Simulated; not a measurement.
Intended: Cl3NbO, charge +1, doublet (typed; the unrestricted solution is spin-contaminated), at a GFN2-xTB geometry (such geometries of metal compounds can be far from the true shape) (the multiplicity is a formal guess) (all electrons, no relativity), HF/3-21G.

Here is a job for the program.
Input:
```yaml
crystal:
  periodic: [false, false, false]
  atoms:
    - {symbol: Nb, position_ang: [0.22680834, -0.09827108, -0.11989191]}
    - {symbol: O, position_ang: [1.62138684, -0.70251135, -0.85707240]}
    - {symbol: Cl, position_ang: [0.69312507, 0.90534570, 1.78114653]}
    - {symbol: Cl, position_ang: [-0.79196505, 1.36656907, -1.40635576]}
    - {symbol: Cl, position_ang: [-1.21117395, -1.70431448, 0.31768849]}
basis:
  gaussian:
    orbitals: 3-21G.json
hamiltonian:
  xc: hf
total_charge: 1
magnetization: {spin_polarized: true, initial_magnetization: 2}
```
The basis file holds 3-21G in the JSON format of the Basis Set Exchange.

What the program printed (banner, timings and long lists left out):

```
Error: a molecule whose nuclei and cores have a total charge of 100 cannot have a net charge of 1 together with 2 unpaired electrons
```

**Question.** What went wrong, and how is it mended?

**Answer.** initial_magnetization was given the multiplicity, not the unpaired electrons. The program stops before any SCF cycle: `Error: a molecule whose nuclei and cores have a total charge of 100 cannot have a net charge of 1 together with 2 unpaired electrons`. Mend: 1.
```diff
 total_charge: 1
-magnetization: {spin_polarized: true, initial_magnetization: 2}
+magnetization: {spin_polarized: true, initial_magnetization: 1}
```
The mended run converges to -5181.88989 Eh.
